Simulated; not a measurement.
The numbers below are computed, except where a source is named.
Species: Pa2+. Configuration: [Rn] 5f2 6f1 (not the ground configuration). Code: a radial shooting solver on a logarithmic mesh with Libxc functionals. Model: scalar-relativistic Kohn-Sham, LDA (Slater exchange, VWN5 correlation), spin-polarised, spherical densities, finite nucleus; open shells are filled with parallel spins first (spin-orbit coupling, left out, can overturn this in heavy ions); Fermi nuclear charge, rms radius 5.6995 fm.

Radial electron density D(r) = 4 pi r^2 rho(r):

```
   r/bohr * D(r) (the largest magnitude, 174, reaches the edge; | marks zero)
0.0009027 |     *
 0.001263 |        *
 0.001768 |            *
 0.002454 |                  *
 0.003434 |                          *
 0.004805 |                                 *
  0.00667 |                                       *
 0.009334 |                                        *
  0.01296 |                                      *
  0.01813 |                                    *
  0.02537 |                                         *
  0.03522 |                                                    *
  0.04929 |                                                      *
  0.06842 |                                             *
  0.09574 |                                                *
    0.134 |                                                   *
    0.186 |                                  *
   0.2603 |                                    *
   0.3642 |                                *
   0.5056 |               *
   0.7075 |           *
   0.9821 |      *
    1.374 |   *
    1.923 | *
     2.67 |*
    3.736 *
    5.227 *
    7.257 *
    10.15 *
     14.1 *
```

D(r) has 5 maxima, at r = 0.00876, 0.0430, 0.120, 0.298, 5.27 bohr, and minima at 0.0176, 0.0759, 0.213, 4.38 bohr, inside which lie 1.84, 10.85, 30.17, 88.20 electrons.

The run behind this needed 0.34 s of wall time on one thread (processor not recorded).
